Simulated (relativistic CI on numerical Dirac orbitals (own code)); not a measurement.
## What each ingredient does to the levels of Rn84+

Base calculation: Dirac-Coulomb-Breit CI, KLI orbitals optimised for each configuration, a model potential for QED, unscaled Slater integrals.

CI space: 1s², 1s2s, 1s2p, 1s3s, 1s3p, 1s3d, 1s4s, 1s4p, 1s4d, 1s4f, 1s5s, 1s5p, 1s5d, 1s5f, 1s5g, 1s6s, 1s6p, 1s6d, 2s². Levels of other configurations are missing.

The lowest level and the first level of each name with at least 55 % of one term (blank where a level has no safe partner in the second run):

```
    Level  Base (eV)  Shift (eV)
  1s² ¹S0          0           0
 1s2s ³S1      82310        +167
1s2p ³P°1      82448        +199
 1s2s ¹S0      82525        +166
1s2p ³P°0      82529        +199
1s2p ³P°2      85609        +197
1s2p ¹P°1      85668        +197
 1s3s ³S1      98559        +194
1s3p ³P°1      98595        +203
1s3p ³P°0      98616        +203
 1s3s ¹S0      98616        +194
1s3p ³P°2      99538        +203
 1s3d ³D2      99547        +205
 1s3d ³D1      99553        +205
1s3p ¹P°1      99556        +203
 1s3d ³D3      99798        +204
 1s3d ¹D2      99802        +204
 1s4s ³S1     104090        +200
1s4p ³P°1     104104        +204
1s4p ³P°0     104113        +204
 1s4s ¹S0     104113        +200
1s4p ³P°2     104498        +204
```

At this charge energies of transitions that change n are usually good to better than 1 %, and those within a shell (Δn = 0) to a few per cent.

One thing was changed in a second run, which moved the levels as shown. Which?
A. configuration mixing switched off
B. Breit term removed
C. QED terms removed
D. one mean potential for all configurations

C. QED terms removed. QED shifts follow the density of s (and p1/2) electrons at the nucleus, so configurations move by their count of such electrons; where none moves, the smaller shifts of p3/2 electrons and of j = l + 1/2 against j = l − 1/2 set the pattern.

LS names give the leading component of a level, which can be under half, so a name can repeat, a term be missing and a line seem to break the LS rules.

Run times: of two timed runs behind this, the shorter took 0.68 s of wall time and the longer 2.4 s, on one thread (processor not recorded).
